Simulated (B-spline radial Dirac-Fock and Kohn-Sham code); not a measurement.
## Ac 4s: cross section and angular parameters

System: the Ac atom, [Rn] 6d1 7s2; threshold 1269.0 eV (tabulated edge). Level of theory: Dirac-Hartree-Slater photoionisation with a Latter tail; cross sections with all multipoles, angular parameters from the dipole term and its interference with E2; an atomic code on a B-spline grid.

For linearly polarised light dσ/dΩ = σ/(4π) [1 + β P₂(cos θ) + (δ + γ cos²θ) sin θ cos φ], with θ from the polarisation vector and φ the angle between the beam and the projection of the electron momentum on the plane normal to the polarisation.

```
hν (eV)  σ (kb)      β       γ
 1486.9    27.4  1.578   0.937
   2430    15.1  1.735   0.799
   2740    12.8  1.757   0.736
   2940    11.6  1.768   0.696
 2984.4    11.3  1.771   0.687
   3010    11.2  1.772   0.682
   3440    9.19  1.791   0.599
   4000    7.31  1.809   0.499
   4650    5.74  1.823   0.390
   4800    5.44  1.826   0.367
   5360    4.52  1.834   0.283
 5414.7    4.44  1.835   0.276
   5800    3.95  1.840   0.224
   8660    1.97  1.863  -0.044
   9380    1.70  1.867  -0.086
   9870    1.55  1.869  -0.111
  11800    1.11  1.876  -0.173
  12000       ?      ?       ?
  13500   0.857  1.880  -0.196
```

Problem. Give the values at 12000 eV.

Solution. σ = 1.07 kb, β = 1.876, γ = -0.177. For an s subshell δ is negligible.

Values without a named source are computed, but for edge energies of neutral atoms, which are taken from tables.
